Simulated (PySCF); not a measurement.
Electron correlation in Ac⁴³⁺ (actinium, charge +43)

Starting occupation: [Kr] 4d10. Computed with PySCF 2.14 in an even-tempered Gaussian basis (16 s from 5.5 bohr⁻², ratio 2.8; 14 p from 7.2 bohr⁻², ratio 2.8; 9 d from 7.2 bohr⁻², ratio 2.8; 3 f from 33 bohr⁻², ratio 3), with X2C-1e with screened-nucleus spin-orbit coupling, Gaussian nucleus. Frozen: [Ar] 3d10; 18 electrons correlated; the 90 highest virtual spinors left out.

MP2 pair energies summed by pair of shells (mhartree):

```
       pair   energy  share (%)
4d3/2-4d5/2  -102.33       27.4
4d5/2-4d5/2   -72.10       19.3
4d3/2-4d3/2   -34.27        9.2
4d5/2-4p3/2   -33.21        8.9
4d3/2-4p3/2   -23.06        6.2
4d5/2-4s1/2   -18.68        5.0
4d5/2-4p1/2   -17.88        4.8
4p1/2-4p3/2   -14.54        3.9
4p3/2-4p3/2   -13.44        3.6
4d3/2-4s1/2   -12.62        3.4
4d3/2-4p1/2   -11.23        3.0
4p3/2-4s1/2    -8.77        2.3
4p1/2-4s1/2    -4.67        1.2
4p1/2-4p1/2    -4.15        1.1
4s1/2-4s1/2    -2.93        0.8
```

Total MP2 correlation energy: -373.86 mhartree.

At this charge the one-electron X2C treatment keeps the bare 1/r₁₂, with no two-electron picture change or Breit term. The effect here is smaller than on the frozen 1s shell.
